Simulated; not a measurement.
SiMe2(OiPr)2 (C₈H₂₀O₂Si). The state is a triplet with charge 0. Geometry r2SCAN-D4/def2-SVP, that of the neutral singlet; atoms count from 1.

```xyz
31

Si    0.685    0.317    0.742
C     2.341    1.140    0.488
H     2.542    1.839    1.316
H     2.355    1.722   -0.447
H     3.170    0.414    0.456
C     0.661   -0.708    2.304
H     0.772   -0.066    3.193
H     1.476   -1.451    2.320
H    -0.292   -1.252    2.399
O     0.259   -0.624   -0.575
C     1.106   -1.245   -1.532
C     0.262   -1.567   -2.753
C     1.762   -2.484   -0.937
H     1.904   -0.532   -1.832
H    -0.541   -2.270   -2.478
H     0.871   -2.023   -3.549
H    -0.205   -0.652   -3.147
H     2.395   -2.223   -0.074
H     0.988   -3.190   -0.593
H     2.397   -2.994   -1.679
O    -0.462    1.518    0.846
C    -1.765    1.526    0.269
C    -2.357    2.903    0.515
C    -2.624    0.408    0.847
H    -1.668    1.361   -0.823
H    -2.459    3.081    1.598
H    -3.350    2.996    0.047
H    -1.698    3.681    0.102
H    -2.191   -0.575    0.604
H    -2.692    0.508    1.943
H    -3.643    0.441    0.430
```

Single mean-field runs in def2-TZVP are fitted with def2-universal-jkfit. At PBE0-D4/def2-TZVP a singlet of charge 0 lies 7.20 eV below the triplet at the same geometry.

Estimate the Mulliken populations of the heavy atoms from the PBE0/def2-TZVP orbitals of the program.


| atom | charge (e) | spin (α − β) |
| --- | --- | --- |
| Si1 | 0.16 | 0.32 |
| C2 | 0.29 | -0.52 |
| C6 | -0.10 | -0.07 |
| O10 | -0.18 | 0.27 |
| C11 | 0.14 | -0.06 |
| C12 | -0.22 | -0.13 |
| C13 | -0.13 | -0.18 |
| O21 | -0.22 | 0.19 |
| C22 | 0.14 | -0.05 |
| C23 | -0.29 | -0.06 |
| C24 | -0.30 | -0.06 |
Mulliken values and Mayer orders depend strongly on the basis.

Where does the spin sit?

Summed by element: Si 0.32, C -1.15, H 2.37, O 0.46, of 2 unpaired in all. Largest on single atoms: C2 -0.52, Si1 0.32, H4 0.28.

And the Mayer bond orders between bonded heavy atoms (over 0.3)?

Si1–C6 0.67 (1.87 Å); Si1–O10 1.06 (1.67 Å); Si1–O21 1.13 (1.66 Å); O10–C11 0.92 (1.42 Å); C11–C12 1.04 (1.52 Å); C11–C13 1.03 (1.52 Å); O21–C22 0.93 (1.43 Å); C22–C23 1.02 (1.52 Å); C22–C24 0.98 (1.52 Å). Values over 0.3 also appear between atoms too far apart for a bond (C2–C6 0.36 at 3.09 Å); they arise where an orbital or an unpaired electron spreads over both atoms.
